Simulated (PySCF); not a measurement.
AsF3, charge +1, doublet, geometry from GFN2-xTB (a state made from the parent by changing its charge; the spin is typed, not shown lowest); M06/6-31G* (PySCF).

Starting point, a job that works:

The PySCF input:
```python
from pyscf import gto, scf, dft

mol = gto.Mole()
mol.atom = '''
F 
As 1 1.694518
F  2 1.694518 1 98.291705
F  2 1.694518 1 98.291705 3 99.701488
'''
mol.basis = '6-31g*'
mol.charge = 1
mol.spin = 1
mol.verbose = 4
mol.build()

mf = dft.UKS(mol)
mf.xc = 'm06'
mf.kernel()
```

It converges to -2534.58939 Eh.

Edit:
```diff
 mol.spin = 1
+mol.max_memory = 4
 mol.build()
```

Problem. What happens when this is run?

Solution. max_memory was typed in GB, but PySCF reads MB. The program accepts it and gives the same energy as the correct input, -2534.58939 Eh, so here the slip does no harm.

Edit:
```diff
 mf.xc = 'm06'
+mf.max_cycles = 200
+mf.conv_tol = 1e-2
 mf.kernel()
```

Problem. What happens when this is run?

Solution. mf.max_cycles is no attribute (max_cycle is), and conv_tol is loose. The run ends without an error, but with the wrong result: -2534.58852 Eh against -2534.58939 Eh for the correct input (0.548 kcal/mol).

Edit:
```diff
 mf.xc = 'm06'
+mf.max_cycle = 2
 mf.kernel()
```

Problem. Predict the outcome of the edited job.

Solution. max_cycle is too small for the SCF. The run doesn't converge: `SCF not converged.`.

Edit:
```diff
 mf.xc = 'm06'
+mf.grids.level = 0
 mf.kernel()
```

Problem. What happens when this is run?

Solution. grids.level = 0 is too coarse. The run ends without an error, but with the wrong result: -2534.79225 Eh against -2534.58939 Eh for the correct input (-127.3 kcal/mol). Sign: electrons on the grid 58.993 in place of 59.000. <S^2> barely moves (0.756 against 0.754).
